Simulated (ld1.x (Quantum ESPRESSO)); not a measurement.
# Building the PAW potential for Np (PBE, scalar-relativistic).

The input file (ld1.x (Quantum ESPRESSO) 7.5):

```
&input
   title='Np', zed=93., rel=1, dft='PBE', iswitch=3,
   config='[Rn] 5f4 6d1 7s0.5 7p0',
   nld=4, rlderiv=5.10, eminld=-3.0, emaxld=5.0, deld=0.02
 /
 &inputp
   pseudotype=3, lpaw=.true., tm=.true., lloc=-2, rcloc=1.35,
   nlcc=.true., new_core_ps=.true., rcore=0.60,
   which_augfun='BESSEL', rmatch_augfun=0.80,
   file_pseudopw='Np.UPF', file_wfcaegen='ae.wfc', file_wfcncgen='nc.wfc', file_beta='beta', file_chi='chi', file_wfcusgen='us.wfc'
 /
8
7S  1  0   0.50   0.00  2.85  3.65  0.0
7S  1  0   0.00   3.70  2.85  3.65  0.0
7P  2  1   0.00   0.00  3.40  4.70  0.0
7P  2  1   0.00   0.10  3.40  4.70  0.0
6D  3  2   1.00   0.00  1.95  2.65  0.0
6D  3  2   0.00   0.65  1.95  2.65  0.0
5F  4  3   4.00   0.00  1.05  1.30  0.0
5F  4  3   0.00  -0.30  1.05  1.30  0.0
 &test
   configts(1)='5f4 6d1 7s0.5 7p0'
 /
```

Command:

```bash
ld1.x < Np.in > Np.out
```

Output (shortened: banner, matrices, multipoles, cross overlaps and the repeated all-electron block are left out):

```
Program LD1 v.7.5
     --------------------------- All-electron run ----------------------------

     Np
     scalar relativistic calculation

     atomic number is 93.00
     dft =PBE   lsd =0 sic =0 latt =0  beta=0.20 tr2=1.0E-14
     Exchange-correlation= PBE
                           (   1   4   3   4   0   0   0)
     mesh =1293 r(mesh) = 101.23054 a.u. xmin = -7.00 dx = 0.01250
     1 Ry =  13.60569312 eV, c = 137.03599908

     n l     nl                  e(Ry)          e(Ha)          e(eV)
     1 0     1S 1( 2.00)     -8763.9696     -4381.9848   -119239.8815
     2 0     2S 1( 2.00)     -1646.0518      -823.0259    -22395.6761
     2 1     2P 1( 6.00)     -1361.3001      -680.6500    -18521.4310
     3 0     3S 1( 2.00)      -417.6768      -208.8384     -5682.7827
     3 1     3P 1( 6.00)      -338.8949      -169.4474     -4610.8994
     4 0     4S 1( 2.00)      -107.7320       -53.8660     -1465.7683
     4 1     4P 1( 6.00)       -82.0259       -41.0130     -1116.0192
     3 2     3D 1(10.00)      -271.9783      -135.9892     -3700.4538
     5 0     5S 1( 2.00)       -24.6667       -12.3334      -335.6079
     5 1     5P 1( 6.00)       -16.6822        -8.3411      -226.9723
     4 2     4D 1(10.00)       -56.6381       -28.3191      -770.6012
     6 0     6S 1( 2.00)        -4.3805        -2.1903       -59.5998
     5 2     5D 1(10.00)        -8.3985        -4.1993      -114.2680
     4 3     4F 1(14.00)       -29.8719       -14.9359      -406.4277
     6 1     6P 1( 6.00)        -2.4704        -1.2352       -33.6111
     5 3     5F 1( 4.00)        -1.0184        -0.5092       -13.8565
     6 2     6D 1( 1.00)        -0.8096        -0.4048       -11.0156
     7 0     7S 1( 0.50)        -0.8994        -0.4497       -12.2369
     7 1     7P 1( 0.00)        -0.5689        -0.2845        -7.7408

     final scf error:  4.6E-15 reached in  37 iterations

     Etot =  -57533.757877 Ry,  -28766.878939 Ha, -782786.653891 eV

     Ekin =   68081.730004 Ry,   34040.865002 Ha,  926299.125719 eV
     Encl = -145953.952174 Ry,  -72976.976087 Ha,-1985804.683366 eV
     Eh   =   21300.334327 Ry,   10650.167163 Ha,  289805.812269 eV
     Exc  =    -961.870034 Ry,    -480.935017 Ha,  -13086.908513 eV

     normalization and overlap integrals

     s(1S/1S) =  1.000000  <r> =   0.0134  <r2> =    0.0003  r(max) =   0.0080
     s(2S/2S) =  1.000000  <r> =   0.0563  <r2> =    0.0038  r(max) =   0.0476
     s(2P/2P) =  1.000000  <r> =   0.0527  <r2> =    0.0034  r(max) =   0.0410
     s(3S/3S) =  1.000000  <r> =   0.1454  <r2> =    0.0242  r(max) =   0.1343
     s(3P/3P) =  1.000000  <r> =   0.1500  <r2> =    0.0261  r(max) =   0.1377
     s(4S/4S) =  1.000000  <r> =   0.3145  <r2> =    0.1116  r(max) =   0.2989
     s(4P/4P) =  1.000000  <r> =   0.3394  <r2> =    0.1307  r(max) =   0.3222
     s(3D/3D) =  1.000000  <r> =   0.1365  <r2> =    0.0218  r(max) =   0.1127
     s(5S/5S) =  1.000000  <r> =   0.6526  <r2> =    0.4757  r(max) =   0.6172
     s(5P/5P) =  1.000000  <r> =   0.7355  <r2> =    0.6068  r(max) =   0.6907
     s(4D/4D) =  1.000000  <r> =   0.3520  <r2> =    0.1425  r(max) =   0.3222
     s(6S/6S) =  1.000000  <r> =   1.4358  <r2> =    2.3019  r(max) =   1.3230
     s(5D/5D) =  1.000000  <r> =   0.8615  <r2> =    0.8426  r(max) =   0.7826
     s(4F/4F) =  1.000000  <r> =   0.3473  <r2> =    0.1411  r(max) =   0.2808
     s(6P/6P) =  1.000000  <r> =   1.7727  <r2> =    3.5319  r(max) =   1.5760
     s(5F/5F) =  1.000000  <r> =   1.3877  <r2> =    2.3794  r(max) =   1.0176
     s(6D/6D) =  1.000000  <r> =   2.8011  <r2> =    9.0666  r(max) =   2.2646
     s(7S/7S) =  1.000000  <r> =   3.5815  <r2> =   14.3185  r(max) =   3.2136
     s(7P/7P) =  1.000000  <r> =   4.6983  <r2> =   24.6109  r(max) =   4.2308

     ------------------------ End of All-electron run ------------------------

     --------------------- Generating PAW atomic setup --------------------

      Generating local potential from pseudized AE potential:
      Matching radius rcloc =   1.3500
      Enforcing V''(0)=0 (lloc=-2)

      Local pseudo, rcloc= 1.340 Estimated cut-off energy=    17.71 Ry

      Computing core charge for nlcc:

       r > 0.60 : true rho core
      Core charge pseudized with two Bessel functions
      Integrated core pseudo-charge :  42.37
      Wfc-us  7S rcutus= 3.642  Estimated cut-off energy=     3.56 Ry
      Wfc-us  7S rcutus= 3.642  Estimated cut-off energy=     4.81 Ry
      Wfc-us  7P rcutus= 4.676  Estimated cut-off energy=     3.53 Ry
      Wfc-us  7P rcutus= 4.676  Estimated cut-off energy=     5.45 Ry
      Wfc-us  6D rcutus= 2.631  Estimated cut-off energy=    16.34 Ry
      Wfc-us  6D rcutus= 2.631  Estimated cut-off energy=    22.33 Ry
      Wfc-us  5F rcutus= 1.307  Estimated cut-off energy=    90.98 Ry
      Wfc-us  5F rcutus= 1.307  Estimated cut-off energy=    93.22 Ry

     Required augmentation: BESSEL   radius:    0.800000
     Suggested rho cutoff for augmentation: 240.09 Ry

     Estimated PAW energy = -972.254703 Ryd

     ------------------- End of pseudopotential generation -------------------

     Computing logarithmic derivative in   5.07167
     Computing logarithmic derivative in   5.07167
     Computing the partial wave expansion
     R is outside the sphere for l=    0 j= 0.00
     R is outside the sphere for l=    0 j= 0.00
     R is outside the sphere for l=    1 j= 0.00
     R is outside the sphere for l=    1 j= 0.00
     R is outside the sphere for l=    2 j= 0.00
     R is outside the sphere for l=    2 j= 0.00
     R is outside the sphere for l=    3 j= 0.00
     R is outside the sphere for l=    3 j= 0.00

     ---------------------- Testing the pseudopotential ----------------------

     Np
     scalar relativistic calculation

     atomic number is 93.00   valence charge is  7.00
     dft = SLA  PW   PBX  PBC   lsd =0 sic =0 latt =0  beta=0.20 tr2=1.0E-14
     mesh =1293 r(mesh) = 101.23054 xmin = -7.00 dx = 0.01250

     n l     nl             e AE (Ry)        e PS (Ry)    De AE-PS (Ry)
     4 3     5F   1( 4.00)       -1.01844       -1.01842       -0.00002
     3 2     6D   1( 1.00)       -0.80963       -0.80963        0.00000
     1 0     7S   1( 0.50)       -0.89939       -0.89940        0.00000
     2 1     7P   1( 0.00)       -0.56894       -0.56894        0.00000

     eps = 6.3E-17  iter =  6

     Etot =  -57533.757877 Ry,  -28766.878939 Ha, -782786.653891 eV
     Etotps =  -972.254622 Ry,    -486.127311 Ha,  -13228.198025 eV

     Ekin =     105.602260 Ry,      52.801130 Ha,    1436.791946 eV
     Encl =    -131.652762 Ry,     -65.826381 Ha,   -1791.227083 eV
     Ehrt =      15.665927 Ry,       7.832964 Ha,     213.145795 eV
     Ecxc =    -961.870047 Ry,    -480.935024 Ha,  -13086.908684 eV
     (Ecc =    -132.932464 Ry,     -66.466232 Ha,   -1808.638315 eV)

     ---------------------- End of pseudopotential test ----------------------
```

Note: ghost state, extra bound levels that the all-electron valence spectrum of the same l lacks: p at -683.9 eV (s not tested). A true bound ghost makes a file unfit for plane-wave use. Its overlap operator is not positive definite in a basis up to 400 Ry (lowest eigenvalue s -0.10), so the file is unfit for use: the generalised eigenproblem breaks down once the basis is large enough, and its test numbers describe a broken file.

Generation and configuration tests took about 1.6 s on one core of a shared server CPU.
